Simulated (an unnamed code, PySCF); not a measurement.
C2H8FNSi. Atoms are numbered in the order given.

```xyz
13

C      1.4982     1.2304     0.8203
C      0.8890     0.0316     0.0844
N      0.8091    -1.1216     0.9908
Si    -0.8794     0.4116    -0.4553
F     -1.5256    -0.9869    -1.0149
H      0.9150     1.4716     1.7232
H      2.5297     1.0038     1.1418
H      1.5439     2.1233     0.1759
H      1.4999    -0.1549    -0.8288
H      0.4429    -1.9364     0.4938
H      1.7439    -1.3812     1.3180
H     -1.7059     0.8735     0.6867
H     -0.9149     1.4000    -1.5660
```

Geometry optimised at TPSSh-D3(BJ)/def2-SVP. The structure was generated by enumeration; whether it is a known compound was not checked. Other conformers were not sampled.

Vertical ionisation energy (IE) and electron affinity (EA) in eV. Rows of orbital energies are one-electron estimates. Where ΔSCF, EOM or ADC give a negative EA the extra electron is unbound and the value depends on the basis.

```csv
level,IE,EA
"−ε(HOMO), −ε(LUMO), M06-2X/def2-TZVP (PySCF)",8.50,-0.99
"−ε(HOMO), −ε(LUMO), PBE/def2-TZVP (PySCF)",?,?
"ΔSCF, CAM-B3LYP/def2-TZVPD (unnamed code), final states of multiplicity 2 and 2",9.50,-1.33
"ΔSCF, PBE/def2-TZVPD (unnamed code), final states of multiplicity 2 and 2",9.09,-0.98
```

Question: Some entries are withheld; supply them. (The exact figures need the calculation; the answer reports its results.)

Answer: 
- −ε(HOMO), −ε(LUMO), PBE/def2-TZVP (PySCF), IE: 5.63
- −ε(HOMO), −ε(LUMO), PBE/def2-TZVP (PySCF), EA: 0.64

Question: What vertical singlet–triplet gap does ΔSCF give with CAM-B3LYP/def2-TZVPD (unnamed code) and with PBE/def2-TZVPD (unnamed code)? (An estimate is asked for; the answer gives what the named calculation found.)

Answer: 5.99 and 5.42 eV (triplet above singlet where positive).
